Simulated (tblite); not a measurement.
Compound: C5H6NO2 (doublet state).
Structure used (GFN2-xTB), in Å, numbered top down from 1:
```xyz
14
C5H6NO2 angstrom
O      3.115   -1.999    1.102
C      2.070   -1.813    0.538
N      1.602   -0.763   -0.098
C      0.534   -0.041   -0.136
C      0.038    0.857   -1.065
C     -1.104    1.272   -0.176
O     -2.406    1.117   -0.652
C     -0.572    0.243    0.868
H      1.379   -2.690    0.362
H      0.373    1.197   -2.026
H     -1.046    2.310    0.167
H     -2.496    0.246   -1.058
H     -0.248    0.660    1.818
H     -1.239   -0.598    1.051
```

Computed geometry: GFN2-xTB, gas phase. This method treats the open shell by occupation alone, without spin polarisation.

Masses are those of the commonest isotopes; rigid-rotor values at the optimised geometry. The values belong to one conformer with, in the numbering `[O:1]=[CH:2][N:3][C:4]1=[CH:5][C@@H:6]([OH:7])[CH2:8]1`, O1–C2–N3–C4 -131°, C2–N3–C4–C5 -162°, C5–C6–O7–H 45°.

(1) What are A, B and C (GHz)?

(2) Classify the top.

(3) Is it planar, by Δ = Ic − Ia − Ib?

(4) Give the other two planar moments, Paa and Pbb, and the rms extents of the mass along the axes.

(5) Where do the levels up to J = 2 lie, in cm⁻¹?

(6) Estimate the classical rotational partition function at 25 K, 50 K and 200 K.

## Answers

(1) Ia = 59.71, Ib = 544.70, Ic = 570.77 u·Å²; 505379 MHz·u·Å²/I gives 8464, 927.8 and 885.4 MHz, that is A = 8.4639, B = 0.9278, C = 0.8854 GHz.

(2) A near-prolate asymmetric top: κ = (2 × 927.8 − 8464 − 885.4)/(8464 − 885.4) = -0.99.

(3) Not planar: Δ = Ic − Ia − Ib = -33.64 u·Å². For a rigid frame Δ = −2 Σ m c², so Σ m c² = 16.82 u·Å² lies off the ab plane: 7.78 from hydrogen and 9.04 from heavier atoms. The atom farthest from that plane is 1.45 Å away.

(4) Paa = Σ m a² = (Ib + Ic − Ia)/2 = 527.88 and Pbb = Σ m b² = (Ia + Ic − Ib)/2 = 42.89 u·Å². With the mass M = 112.04 u, the rms extents √(P/M) along a, b and c are 2.17, 0.62, 0.39 Å.

(5) Above 0(0,0):
J = 1: 1(0,1) 0.0605, 1(1,1) 0.3119, 1(1,0) 0.3133
J = 2: 2(0,2) 0.1814, 2(1,2) 0.4314, 2(1,1) 0.4357, 2(2,1) 1.1898, 2(2,0) 1.1898
Those of J = 1 are B + C, A + C and A + B.

(6) Point group C1, symmetry number σ = 1; q = (√π/σ)·√((kT/h)³/(ABC)), k/h = 20836.6 MHz/K: 7990 at 25 K, 22600 at 50 K, 181000 at 200 K.

For this open shell read J as N, the rotation without spin; fine and hyperfine splittings come on top. Its GFN2-xTB frequencies are all real (lowest 56 cm⁻¹). No vibrational averaging or centrifugal distortion is included, and the geometry carries the error of its method.

Time: 0.35 s. Hardware: an Arm Neoverse V2 with one thread, shared host with 96 logical CPUs at a one-minute load of 39. These figures are those of the optimisation.
